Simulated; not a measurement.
The numbers below are computed, except where a source is named.
Question: The americium ion Am63+, 32 electrons, occupied as [Ar] 3d10 4s2 4p2. Code: a radial shooting solver on a logarithmic mesh with Libxc functionals. Model: Dirac Kohn-Sham, BLYP, spin-unpolarised, spherical densities, finite nucleus; open shells fill j = l - 1/2 first; Fermi nuclear charge, rms radius 5.9048 fm.

Spin-orbit splittings of the eigenvalues, e(l+1/2) - e(l-1/2), with zeta = 2 splitting/(2l+1) and mean radii in bohr:

| shell | occ. | splitting (eV) | zeta (eV) | <r> j=l-1/2 | <r> j=l+1/2 |
|---|---|---|---|---|---|
| 2p | 6 | ? | ? | 0.04324 | 0.05383 |
| 3p | 6 | 1092 | 728.1 | 0.1290 | 0.1468 |
| 3d | 10 | 221.5 | 88.61 | 0.1259 | 0.1311 |
| 4p | 2 | 381.8 | 254.5 | 0.2676 | 0.2926 |

Estimate the 2p splitting.

Answer: 4513 eV (zeta = 3009 eV).

Run time: the run behind this took 0.09 s on one thread (processor not recorded).
